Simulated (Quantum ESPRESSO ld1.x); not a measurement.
Input file for ld1.x (Quantum ESPRESSO 7.5):

```
 &input
    zed=101.0,
    iswitch=1,
    rel=2,
    dft='RXC-VWN',
    config='[Kr] 4d10 4f4',
    rel_dist='energy',
    lsmall=.true.,
    prefix='ld1',
    max_out_wfc=37,
    file_charge='ld1.rho',
 /
```

Command: `OMP_NUM_THREADS=1 ld1.x < ld1.in > ld1.out`

It prints (banner and zero overlaps left out):

```
     Program LD1 v.7.5 starts

     --------------------------- All-electron run ----------------------------

     dirac relativistic calculation

     atomic number is101.00
     dft =RXC-VWN   lsd =0 sic =0 latt =0  beta=0.20 tr2=1.0E-14
     Exchange-correlation= RXC-VWN
                           (   3   2   0   0   0   0   0)
     mesh =2153 r(mesh) =  99.57185 a.u. xmin = -8.00 dx = 0.00800
     1 Ry =  13.60569312 eV, c = 137.03599908

     n l j   nl                  e(Ry)          e(Ha)          e(eV)
     Spin orbit split results
     1 0 0.5 1S 1( 2.00)    -10837.6558     -5418.8279   -147453.8184
     2 0 0.5 2S 1( 2.00)     -2244.7445     -1122.3722    -30541.3042
     2 1 0.5 2P 1( 2.00)     -2175.5207     -1087.7603    -29599.4665
     2 1 1.5 2P 1( 4.00)     -1729.7749      -864.8874    -23534.7865
     3 0 0.5 3S 1( 2.00)      -712.5669      -356.2835     -9694.9670
     3 1 0.5 3P 1( 2.00)      -681.8380      -340.9190     -9276.8792
     3 1 1.5 3P 1( 4.00)      -575.1258      -287.5629     -7824.9849
     4 0 0.5 4S 1( 2.00)      -304.8336      -152.4168     -4147.4722
     4 1 0.5 4P 1( 2.00)      -290.8588      -145.4294     -3957.3354
     4 1 1.5 4P 1( 4.00)      -257.8001      -128.9001     -3507.5492
     3 2 1.5 3D 1( 4.00)      -529.6646      -264.8323     -7206.4539
     3 2 2.5 3D 1( 6.00)      -509.1562      -254.5781     -6927.4228
     4 2 1.5 4D 1( 4.00)      -236.8952      -118.4476     -3223.1230
     4 2 2.5 4D 1( 6.00)      -230.6414      -115.3207     -3138.0366
     4 3 2.5 4F 1( 4.00)      -204.8581      -102.4290     -2787.2359
     4 3 3.5 4F 1( 0.00)      -202.9153      -101.4577     -2760.8038
     Averaged results
     1 0     1S 1( 2.00)    -10837.6558     -5418.8279   -147453.8184
     2 0     2S 1( 2.00)     -2244.7445     -1122.3722    -30541.3042
     2 1     2P 1( 6.00)     -1878.3568      -939.1784    -25556.3465
     3 0     3S 1( 2.00)      -712.5669      -356.2835     -9694.9670
     3 1     3P 1( 6.00)      -610.6965      -305.3483     -8308.9496
     4 0     4S 1( 2.00)      -304.8336      -152.4168     -4147.4722
     4 1     4P 1( 6.00)      -268.8197      -134.4098     -3657.4779
     3 2     3D 1(10.00)      -517.3595      -258.6798     -7039.0352
     4 2     4D 1(10.00)      -233.1429      -116.5715     -3172.0711
     4 3     4F 1( 4.00)      -203.7479      -101.8740     -2772.1319

     final scf error:  7.2E-15 reached in  39 iterations

     Etot =  -67968.665198 Ry,  -33984.332599 Ha, -924760.800668 eV

     Ekin =   89326.966470 Ry,   44663.483235 Ha, 1215355.293405 eV
     Encl = -171644.749482 Ry,  -85822.374741 Ha,-2335345.787628 eV
     Eh   =   15058.853774 Ry,    7529.426887 Ha,  204886.143229 eV
     Exc  =    -709.735960 Ry,    -354.867980 Ha,   -9656.449673 eV

     normalization and overlap integrals

     s(1S/1S) =  1.000000  <r> =   0.0118  <r2> =    0.0002  r(max) =   0.0068
     s(2S/2S) =  1.000000  <r> =   0.0488  <r2> =    0.0029  r(max) =   0.0418
     s(2P/2P) =  1.000000  <r> =   0.0390  <r2> =    0.0020  r(max) =   0.0299
     s(2P/2P) =  1.000000  <r> =   0.0505  <r2> =    0.0031  r(max) =   0.0392
     s(3S/3S) =  1.000000  <r> =   0.1271  <r2> =    0.0186  r(max) =   0.1192
     s(3P/3P) =  1.000000  <r> =   0.1187  <r2> =    0.0166  r(max) =   0.1091
     s(3P/3P) =  1.000000  <r> =   0.1387  <r2> =    0.0224  r(max) =   0.1291
     s(4S/4S) =  1.000000  <r> =   0.2633  <r2> =    0.0784  r(max) =   0.2569
     s(4P/4P) =  1.000000  <r> =   0.2589  <r2> =    0.0764  r(max) =   0.2528
     s(4P/4P) =  1.000000  <r> =   0.2912  <r2> =    0.0962  r(max) =   0.2850
     s(3D/3D) =  1.000000  <r> =   0.1188  <r2> =    0.0165  r(max) =   0.0992
     s(3D/3D) =  1.000000  <r> =   0.1245  <r2> =    0.0180  r(max) =   0.1032
     s(4D/4D) =  1.000000  <r> =   0.2795  <r2> =    0.0897  r(max) =   0.2695
     s(4D/4D) =  1.000000  <r> =   0.2881  <r2> =    0.0951  r(max) =   0.2783
     s(4F/4F) =  1.000000  <r> =   0.2611  <r2> =    0.0774  r(max) =   0.2242
     s(4F/4F) =  1.000000  <r> =   0.2649  <r2> =    0.0795  r(max) =   0.2278

     ------------------------ End of All-electron run ------------------------
```

Run on one thread of a shared host, so times are rough (Intel(R) Xeon(R) Processor @ 2.60GHz): 0.77 s of CPU time, 0.8 s wall, 39 iterations on 2153 mesh points.
